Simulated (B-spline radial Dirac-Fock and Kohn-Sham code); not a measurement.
# Form factor and incoherent scattering function of Hs⁶⁺

System: hassium as Hs⁶⁺, configuration [Rn] 5f14 6d2 (predicted ground configuration).

The computed values come from a radial finite-basis atomic code: Dirac-Fock orbitals of the configuration average with a finite nucleus. f₀ is the Fourier transform of the spherical electron density, S the Waller-Hartree incoherent function, and s = sin θ/λ. The electron scattering factor follows from the Mott-Bethe formula f_e = 0.023934 Å⁻¹·(Z − f₀)/s².

```tsv
s (Å⁻¹)	f₀	S	f_e (Å)
0	102.000	0.000	–
0.05	101.283	0.705	64.304
0.1	99.219	2.618	21.015
0.15	96.044	5.267	12.718
0.2	92.076	8.173	9.528
0.25	87.652	11.037	7.792
0.3	83.062	13.753	6.632
0.35	78.526	16.329	5.759
0.4	74.190	18.799	5.058
0.45	70.134	21.180	4.475
0.5	66.393	23.473	3.983
0.6	59.846	27.764	3.201
0.7	54.408	31.691	2.618
0.8	49.869	35.334	2.174
0.9	46.041	38.739	1.831
1	42.771	41.911	1.561
1.1	39.942	44.869	1.346
1.2	37.454	47.644	1.173
1.4	33.200	52.705	0.913
1.6	29.567	57.052	0.733
1.8	26.342	60.639	0.603
2	23.476	63.599	0.506
2.5	17.996	69.494	0.345
3	14.765	74.413	0.248
3.5	12.871	78.623	0.186
4	11.452	82.050	0.144
5	8.888	86.876	0.095
6	6.879	90.087	0.067
```

f₀ starts at the number of electrons, 102, and has fallen to half at s ≈ 0.78 Å⁻¹. The sum of ⟨r²⟩ over the electrons is 39.31 bohr². For an ion f_e diverges as s goes to zero, because of the net charge.
